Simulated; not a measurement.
Calculated with an electronic-structure code (gas phase, PBE0-D4/def2-TZVP geometries, no zero-point term in ΔE). CBS: MP2 limit from def2 TZ/QZ plus the TZ coupled-cluster correction, frozen cores. This one scheme is used for every species. Functionals use def2-TZVPP. Each species was taken in one conformer, which may not be the lowest.

Reaction (substitution at a C–C bond): `FCCF` + `O[SiH2]O` → `O[SiH2]OCF` + `CF`

`FCCF`:

```xyz
8

F     0.772   -1.101    1.131
C     0.450   -0.591   -0.108
C    -0.498    0.561    0.019
F     0.138    1.665    0.545
H     1.375   -0.275   -0.599
H    -0.021   -1.386   -0.696
H    -0.885    0.825   -0.971
H    -1.332    0.301    0.678
```

`O[SiH2]O`:

Z-matrix (Å, degrees):
```
Si
O 1 1.642
O 1 1.642 2 113.5
H 1 1.481 2 111.5 3 116.9
H 1 1.481 2 103.8 3 -121.2
H 2 0.958 1 117.7 3 -66.0
H 3 0.958 1 117.7 2 -66.0
```

`O[SiH2]OCF`:

```xyz
10

O     1.084    1.585   -0.362
Si   -0.327    1.103    0.322
O    -0.789   -0.391   -0.214
C    -0.036   -1.537   -0.136
F     0.111   -1.929    1.175
H     1.078    1.827   -1.289
H    -1.461    1.969   -0.070
H    -0.068    1.102    1.775
H     0.973   -1.392   -0.540
H    -0.564   -2.336   -0.662
```

`CF`:

```xyz
5

C     0.023    0.003   -0.057
F    -0.488   -0.070    1.220
H     0.536    0.959   -0.181
H    -0.797   -0.074   -0.774
H     0.727   -0.818   -0.208
```

(1) Is it downhill or uphill in electronic energy at CCSD(T)/CBS, and by how much? (Estimate.)

(2) What do these levels give: r2SCAN-D4, PBE0-D4, r2SCAN, PBE0, HF/def2-TZVPP, SCS-MP2/def2-QZVPP? (An estimate is asked.)

Largest T1 diagnostic among the species: 0.012.

Results:

(1) The program gave: Uphill: ΔE = +7.9 kcal/mol.

(2) Computed: r2SCAN-D4 7.3, PBE0-D4 7.5, r2SCAN 7.5, PBE0 7.9, HF/def2-TZVPP 5.8, SCS-MP2/def2-QZVPP 7.6 kcal/mol.

In def2-TZVPP, CCSD(T) changes the Hartree–Fock value by +1.5 kcal/mol (the triples alone add −0.1 kcal/mol) and MP2 changes it by +2.1 kcal/mol.

Wall-clock times of runs on species here (5 to 10 atoms): PBE0-D4/def2-TZVPP single point (4 runs), 0.55 to 3.9 s each on 2 to 4 threads; PBE0-D4/def2-TZVP relaxation (4 runs), 4.2 s to 2.8 min each on 2 to 4 threads; CCSD(T)/def2-QZVPP single point, 16 s on 2 threads; PBE0-D4/def2-TZVP vibrational analysis (3 runs), 7.5 to 32 s each on 2 to 4 threads. They ran on various Arm Neoverse processors (where recorded). Some hosts were shared, so the times are rough. The program was a development build.
